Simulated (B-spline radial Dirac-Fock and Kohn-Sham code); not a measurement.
**Scattering functions of Db⁶⁰⁺**

System: Db⁶⁰⁺, configuration [Kr] 4d9 (predicted ground configuration).

Method: relativistic Hartree-Fock (Dirac-Fock) wave functions, averaged over the configuration. Computed with a radial B-spline solver. f₀ is the Fourier transform of the spherical electron density, S the Waller-Hartree incoherent function, and s = sin θ/λ.

| s (Å⁻¹) | f₀ | S |
| --- | --- | --- |
| 0 | 45.000 | 0.000 |
| 0.09 | 44.904 | 0.080 |
| 0.11 | 44.856 | 0.120 |
| 0.13 | 44.800 | 0.167 |
| 0.16 | 44.697 | 0.253 |
| 0.19 | 44.574 | 0.355 |
| 0.23 | 44.377 | 0.517 |
| 0.29 | 44.017 | 0.814 |
| 0.35 | 43.579 | 1.170 |
| 0.42 | 42.976 | 1.655 |
| 0.51 | 42.066 | 2.374 |
| 0.62 | 40.772 | 3.372 |
| 0.76 | 38.887 | 4.778 |
| 0.92 | 36.501 | 6.485 |
| 1.12 | 33.344 | 8.648 |
| 1.36 | 29.573 | 11.151 |
| 1.65 | 25.419 | 13.960 |
| 2 | 21.346 | 17.051 |
| 2.43 | 17.806 | 20.455 |
| 2.95 | 15.061 | 23.928 |
| 3.59 | 12.695 | 27.205 |
| 4.36 | 10.238 | 30.105 |
| 5.29 | 7.783 | 32.784 |

f₀ starts at the number of electrons, 45, and has fallen to half at s ≈ 1.90 Å⁻¹. The sum of ⟨r²⟩ over the electrons is 1.615 bohr².
